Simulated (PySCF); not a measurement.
# Calculated NMR parameters of phenyldichloroborane

- Formula: C6H5BCl2
- SMILES: ClB(Cl)c1ccccc1
- Point group of the computed structure: C2v
- Carbon signals: 4
- Proton signals: 3

Atoms are numbered as in `[Cl:1][B:2]([Cl:3])[c:4]1[cH:5][cH:6][cH:7][cH:8][cH:9]1` (H(Xn): hydrogen on atom n).

- shieldings: GIAO B97-2/pcSseg-2
- PBE0-D3(BJ)/def2-TZVP structure
- program: PySCF
- no solvent model, fast rotation and ring inversion assumed for equivalent nuclei, single conformer, relativity neglected

Chemical shifts δ = σref − σ; TMS for ¹H (31.64 ppm) and ¹³C (185.38 ppm); BF3·OEt2 for ¹¹B (99.77 ppm), all at this level.

```tsv
carbon	δC, type	δH (multiplicity)	HMBC from (2–3 bonds)	span of the C tensor (ppm)
C4	139.5, C	–	H(C5)/H(C9), H(C6)/H(C8)	229
C5/C9	145.3, CH	8.64 (d)	H(C5)/H(C9), H(C7), H(C6)/H(C8)	246
C6/C8	134.3, CH	7.75 (m)	H(C5)/H(C9), H(C7), H(C6)/H(C8)	235
C7	142.5, CH	7.91 (t)	H(C5)/H(C9), H(C6)/H(C8)	246
```

Other nuclei:
| atoms | nucleus | environment | δ (ppm) | σ (ppm) |
| --- | --- | --- | --- | --- |
| B2 | ¹¹B | boron bonded to C, 2 Cl | 55.9 | 43.9 |

- δC 145.3, 142.5, 134.3: aromatic CH.
- δC 139.5: substituted aromatic carbon.
- δH 8.64, 7.91, 7.75: hydrogen on an aromatic CH; ring-current deshielding.

A carbon bonded to boron is broadened by the quadrupolar boron nucleus and is often missing from a measured spectrum. Shifts are as computed. Against solution values, carbons near 30 ppm lie about +3 ppm off and those near 130 ppm about +7 ppm. Of 1309 compounds with measured shifts, 239 miss one by over three times the rms of a fit or turn the order of signals round; such compounds aren't used in these exercises. Multiplicities follow the n + 1 count of equivalent neighbours, as no J values were calculated; m marks all less simple cases, F and P coupling included.

The B97-2/pcSseg-2 NMR shielding run behind this (14 atoms in its input) needed 2.7 min on 2 threads of Intel Xeon at 2.5 GHz, with a peak memory of 2.8 GiB. The host was shared with other jobs, which can slow a run.
